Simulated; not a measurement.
Exchange energies: the exact (Fock) value of the Kohn-Sham orbitals and density-functional approximations, in hartree. Species: Rn3+ [Hg] 6p3; K [Ar] 4s1; Ar [Ar]; Ho12+ [Kr] 4d10 4f7 5s2. Method: non-relativistic Kohn-Sham, exchange-only PBE, spin-polarised, spherical densities, point nucleus; computed with a radial shooting solver on a logarithmic mesh with Libxc functionals. Every spin shell is full or empty, so the densities are truly spherical. Functionals are evaluated on that one density, not self-consistently.

functional      Rn3+         K        Ar     Ho12+
exact       -386.490  -32.6237  -30.1159  -248.380
LDA          -372.11   -30.181   -27.827   -237.77
B88          -386.59   -32.621   -30.113   -248.60
PBEsol       -379.60   -31.541   -29.103   -243.47
RPBE         -385.48   -32.611   -30.107   -247.94
PW86         -384.75   -32.764   -30.249   -247.73
AM05         -372.83   -30.461   -28.095   -238.47
SOGGA        -379.57   -31.530   -29.092   -243.44
B86b         -386.33   -32.649   -30.139   -248.47
APBE         -387.24   -32.808   -30.287   -249.16
TPSS         -384.64   -32.679   -30.172   -247.53
SCAN         -386.56   -32.719   -30.210   -248.61
r2SCAN       -385.64   -32.627   -30.128   -248.02
Tao-Mo       -383.15   -32.553   -30.060   -246.38
TASK         -379.59   -31.650   -29.235   -243.34

Time and hardware: 4 timed runs behind this took 0.14 to 0.29 s of wall time each, on one thread of Intel Xeon Platinum 8375C. The hosts were shared with other jobs, which can slow a run.
